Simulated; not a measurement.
Species: Bh XIII. Configuration: [Rn] 5f9. All-electron calculation, Dirac Kohn-Sham, relativistic LDA (MacDonald-Vosko exchange, VWN5 correlation), spin-unpolarised, spherical densities, finite nucleus; open shells fill j = l - 1/2 first; Fermi nuclear charge, rms radius 5.97 fm (estimated from 0.836 A^(1/3) + 0.57 fm). Program: a radial shooting solver on a logarithmic mesh with Libxc functionals.

Unscreened Slater integrals over Kohn-Sham orbitals (hartree). Large and small components are both included.

integral           value
F0(6p3/2,6p3/2)  0.75299
F2(6p3/2,6p3/2)  0.41643
F0(6p3/2,5f7/2)  0.87328
F2(6p3/2,5f7/2)  0.36128
G2(6p3/2,5f7/2)  0.15948
G4(6p3/2,5f7/2)  0.13270
F0(6p3/2,5f5/2)  0.87677
F2(6p3/2,5f5/2)  0.35702
G2(6p3/2,5f5/2)  0.15172
G4(6p3/2,5f5/2)  0.12735
F0(6p3/2,6p1/2)  0.79997
G2(6p3/2,6p1/2)  0.39155
F0(5f7/2,5f7/2)   1.1854
F2(5f7/2,5f7/2)  0.61056
F4(5f7/2,5f7/2)  0.40969
F6(5f7/2,5f7/2)  0.30551
F0(5f7/2,5f5/2)   1.1961
F2(5f7/2,5f5/2)  0.61544
F4(5f7/2,5f5/2)  0.41288
G2(5f7/2,5f5/2)  0.61377
G4(5f7/2,5f5/2)  0.41193
G6(5f7/2,5f5/2)  0.30721
F0(5f7/2,6p1/2)  0.96924
G4(5f7/2,6p1/2)  0.20648
F0(5f5/2,5f5/2)   1.2071
F2(5f5/2,5f5/2)  0.62092
F4(5f5/2,5f5/2)  0.41661
F0(5f5/2,6p1/2)  0.97409
G2(5f5/2,6p1/2)  0.25551
F0(6p1/2,6p1/2)  0.86428

The calculation behind this took 0.17 s of wall time on one thread (processor not recorded).
